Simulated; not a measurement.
A trace of molecular dynamics of AlClFH2N (6 atoms, charge 0, multiplicity 1).

Method: RHF/cc-pVDZ.

```yaml
ensemble: NVT, Langevin thermostat
set_temperature: 1500 K
friction: 0.001 /fs
seed: 961600
```

| time (fs) | T (K) | potential energy less start (eV) |
| --- | --- | --- |
| 0.0 | 1250 | 0.000 |
| 5.0 | 1383 | 1.501 |
| 10.0 | 1278 | 1.120 |
| 15.0 | 5357 | 5.074 |
| 20.0 | 17249 | 10.931 |
| 25.0 | 404166 | 21.708 |
| 30.0 | 403032 | 19.362 |
| 35.0 | 399418 | 20.659 |
| 40.0 | 391803 | 24.134 |
| 45.0 | 387152 | 24.521 |
| 50.0 | 381193 | 24.935 |
| 55.0 | 375714 | 25.843 |
| 60.0 | 370665 | 26.675 |
| 65.0 | 365186 | 27.293 |
| 70.0 | 360678 | 27.806 |
| 75.0 | 356594 | 28.245 |
| 80.0 | 353495 | 28.560 |
| 85.0 | 349928 | 28.721 |
| 90.0 | 345894 | 28.820 |
| 95.0 | 343222 | 28.977 |
| 100.0 | 339753 | 29.167 |

Question: Can this run be trusted? Judge the integration.

Answer: The temperature shot up to 400000 K, far beyond the bath's, so the integration failed: the time step of 2.5 fs is too long for the fastest motions that this run met, and the later frames carry no physical meaning.

Time of the run: 67 s on 1 thread of Arm Neoverse V2, on a shared host, peak memory 0.16 GiB.
